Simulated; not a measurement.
Reactions of `C[SiH](S)O[SiH3]`.

Isolated molecules relaxed with PBE0-D4/def2-TZVP; ΔE leaves out vibrations. CBS: MP2 limit from def2 TZ/QZ plus the TZ coupled-cluster correction, frozen cores. This one scheme is used for every species. DFT in def2-TZVPP. Triplets are unrestricted, without spin–orbit coupling. For Ge, Mg outer-core shells are correlated without core-valence functions, which leaves a few kJ/mol of doubt a bond. Scalar relativity is left out up to krypton. Each species was taken in one conformer, which may not be the lowest.

```
                                                                        reaction  MP2/CBS(def2) (kcal/mol)  HF/CBS(def2) (kcal/mol)  ωB97M-V (kcal/mol)  CCSD(T)/CBS(def2) (kcal/mol)
                             `C[SiH](S)O[SiH3]` + H₂O → `C[SiH](O)O[SiH3]` + H₂S                      -8.7                    -15.4               -10.7                          -9.8
                       `C[SiH](S)O[SiH3]` → `[CH2]` (triplet) + `[SiH3]O[SiH2]S`                     120.2                     79.8               117.7                         116.7
                                          `C[SiH](S)O[SiH3]` → `O[SiH2]C[SiH2]S`                      27.8                     32.3                27.6                          27.6
                                          `C[SiH](S)O[SiH3]` → `O[SiH2]SC[SiH3]`                      43.2                     48.9                43.1                          42.9
        `C[SiH](S)O[SiH3]` + `O=C1C[SiH2]1` → `CC1[SiH2]C1=O` + `[SiH3]O[SiH2]S`                      11.9                     11.8                12.9                          12.0
                                `C[SiH](S)O[SiH3]` + H₂ → `C[SiH2]O[SiH3]` + H₂S                      15.2                      5.5                12.7                          12.9
                         `C[SiH](S)O[SiH3]` + CH₃NH₂ → `CN[SiH](C)S` + `O[SiH3]`                      15.5                     19.1                15.8                          15.9
                                       `C[SiH](S)O[SiH3]` → CH₄ + `[SiH3]O[Si]S`                      39.2                     34.2                34.0                          35.9
`C[SiH](S)O[SiH3]` + `[SiH3][NH][GeH3]` → `C[SiH](S)N[SiH3]` + `[SiH3][O][GeH3]`                       6.3                      6.5                 5.9                           6.3
               `C[SiH](S)O[SiH3]` + `[MgH][SH]` → `C[S][MgH]` + `[SiH3]O[SiH2]S`                      20.8                     19.1                21.2                          20.5
```

Largest T1 diagnostic: 0.017, for `O=C1C[SiH2]1`.

Wall-clock times of runs on species here (2 to 14 atoms): PBE0-D4/def2-TZVPP single point (22 runs), 0.05 to 6.5 s each on 2 to 4 threads, plus one NVIDIA H100 GPU for 2 of the runs; wB97M-V/def2-TZVPP single point (22 runs), 0.15 to 23 s each on 2 to 4 threads, plus one NVIDIA H100 GPU for 2 of the runs; CCSD(T)/def2-TZVPP single point (22 runs), 0.1 s to 14 min each on 2 to 4 threads, plus one NVIDIA H100 GPU for 5 of the runs; PBE0-D4/def2-TZVP vibrational analysis (16 runs), 0.15 s to 6.1 min each on 2 to 4 threads. They ran on various AMD EPYC, Arm Neoverse and Intel Xeon processors (where recorded). Some hosts and some GPUs were shared, so the times are rough. The program was a development build.
